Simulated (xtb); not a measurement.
xtb input (GFN2-xTB):

```bash
xtb mol.xyz --gfn 2 --ohess tight --chrg -1 --uhf 1
```
mol.xyz:
```
3

Si    -0.14035621     0.11827626     0.82151999
Br     1.05364215    -1.08617618    -0.59710756
F     -0.96190174     0.93055589    -0.25348888
```

End of the output:

```
   ------------------------------------------------------------------------
    298.15    0.546012E-02    0.701170E-02    0.351270E-01   -0.281153E-01
   ------------------------------------------------------------------------

         :::::::::::::::::::::::::::::::::::::::::::::::::::::
         ::                  THERMODYNAMIC                  ::
         :::::::::::::::::::::::::::::::::::::::::::::::::::::
         :: total free energy         -10.798036785592 Eh   ::
         ::.................................................::
         :: total energy              -10.769921470560 Eh   ::
         :: zero point energy           0.001551581745 Eh   ::
         :: G(RRHO) w/o ZPVE           -0.029666896777 Eh   ::
         :: G(RRHO) contrib.           -0.028115315032 Eh   ::
         :::::::::::::::::::::::::::::::::::::::::::::::::::::

optimized geometry written to: xtbopt.xyz

           -------------------------------------------------
          | TOTAL ENERGY              -10.769921470560 Eh   |
          | TOTAL ENTHALPY            -10.762909769899 Eh   |
          | TOTAL FREE ENERGY         -10.798036785592 Eh   |
          | GRADIENT NORM               0.000097651016 Eh/α |
          | HOMO-LUMO GAP               1.231865679743 eV   |
           -------------------------------------------------

------------------------------------------------------------------------
------------------------------------------------------------------------
 total:
 SCF:
 ANC optimizer:
 analytical hessian:
```
